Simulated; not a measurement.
Consider the substitution at a C–B bond: `FBC1N[SiH2]1` + H–F → `FC1N[SiH2]1` + `BF`.

Isolated molecules relaxed with PBE0-D4/def2-TZVP; ΔE leaves out vibrations. CBS: MP2 limit from def2 TZ/QZ plus the TZ coupled-cluster correction, frozen cores. This one scheme is used for every species. DFT in def2-TZVPP. Each species was taken in one conformer, which may not be the lowest.

`FBC1N[SiH2]1`:

Z-matrix (Å, degrees):
```
C
B 1 1.522
Si 1 1.868 2 112.8
N 1 1.495 2 120.7 3 -67.9
H 1 1.091 2 118.6 3 132.3
F 2 1.330 1 121.1 3 63.6
H 2 1.201 1 121.3 3 -112.1
H 3 1.479 1 116.4 2 137.3
H 3 1.474 1 123.3 2 -14.7
H 4 1.010 1 114.1 2 -142.3
```

H–F:

```xyz
2

F    -0.393   -0.183    0.152
H     0.393    0.183   -0.152
```

`FC1N[SiH2]1`:

Cartesian coordinates in Å:
```
F -0.410 -1.822 -0.861
C -0.112 -0.887 0.109
N 0.945 0.004 -0.223
Si -0.486 0.917 -0.060
H -0.075 -1.402 1.070
H 1.892 -0.084 0.105
H -0.716 1.746 1.147
H -1.039 1.529 -1.287
```

`BF`:

```xyz
4

B     0.025   -0.039   -0.018
F    -0.642    0.995    0.451
H    -0.353   -0.530   -1.042
H     0.969   -0.426    0.609
```

Is it downhill or uphill in electronic energy at CCSD(T)/CBS, and by how much? (An estimate is asked.)

The calculation gave: Uphill: ΔE = +1.16 eV.

What do these levels give: PBE-D4, r2SCAN-D4, PBE, HF/def2-TZVPP, HF/def2-QZVPP, MP2/def2-QZVPP? (An estimate is asked.)

The calculation gave: PBE-D4 1.05, r2SCAN-D4 1.06, PBE 1.00, HF/def2-TZVPP 0.81, HF/def2-QZVPP 0.81, MP2/def2-QZVPP 1.24 eV.

Largest T1 diagnostic among the species: 0.013.

The D4 term adds +0.08 eV with B3LYP and +0.04 eV with PBE0; it sums over pairs of atoms, weighted by their polarisabilities, and B3LYP, whose exchange is more repulsive, gets the larger term. In def2-TZVPP, CCSD(T) changes the Hartree–Fock value by +0.30 eV (the triples alone add +0.04 eV) and MP2 changes it by +0.41 eV. From PBE to PBE0 (25 % exact exchange), in def2-TZVPP and without D4, ΔE moves by +0.04 eV.

B3LYP here is the variant with VWN-RPA as its local correlation; programs differ in this.

Wall-clock times of runs on species here (2 to 10 atoms): PBE0-D4/def2-TZVPP single point (4 runs), 0.15 to 3.7 s each on 2 to 4 threads; PBE-D4/def2-TZVPP single point (4 runs), 0.2 to 2.5 s each on 2 to 4 threads; r2SCAN-D4/def2-TZVPP single point (4 runs), 0.5 to 5.5 s each on 2 to 4 threads; CCSD(T)/def2-QZVPP single point (2 runs), 0.75 to 4.8 s each on 2 threads; MP2/def2-QZVPP single point (2 runs), 16 to 18 s each on 2 to 4 threads; CCSD(T)/def2-TZVPP single point (4 runs), 0.25 s to 1.7 min each on 2 to 4 threads. The processor was Arm Neoverse V1 (where recorded). Some hosts were shared, so the times are rough. The program was a development build.
